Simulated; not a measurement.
Species: the copper ion Cu27+. Configuration: 1s1.5 2s0.5 (fractional occupations, a model configuration). Calculated with a radial shooting solver on a logarithmic mesh with Libxc functionals: non-relativistic Kohn-Sham, exchange-only B88, spin-polarised, spherical densities, point nucleus; open shells are filled with parallel spins first.

Radial electron density D(r) = 4 pi r^2 rho(r):

```
   r/bohr * D(r) (the largest magnitude, 23.9, reaches the edge; | marks zero)
 0.005097 |      *
 0.006326 |         *
 0.007851 |            *
 0.009744 |                  *
  0.01209 |                        *
  0.01501 |                               *
  0.01848 |                                       *
  0.02293 |                                               *
  0.02846 |                                                    *
  0.03533 |                                                      *
  0.04384 |                                                  *
  0.05441 |                                          *
  0.06753 |                              *
  0.08382 |                  *
    0.104 |          *
   0.1291 |      *
   0.1602 |      *
   0.1989 |     *
   0.2468 |    *
   0.3063 | *
   0.3802 |*
   0.4718 *
   0.5856 *
   0.7268 *
```

D(r) has 1 maximum, at r = 0.0342 bohr.

Time and hardware: the run behind this needed 0.06 s on one thread of Intel Xeon Platinum 8488C. The host was shared with other jobs, which can slow a run.
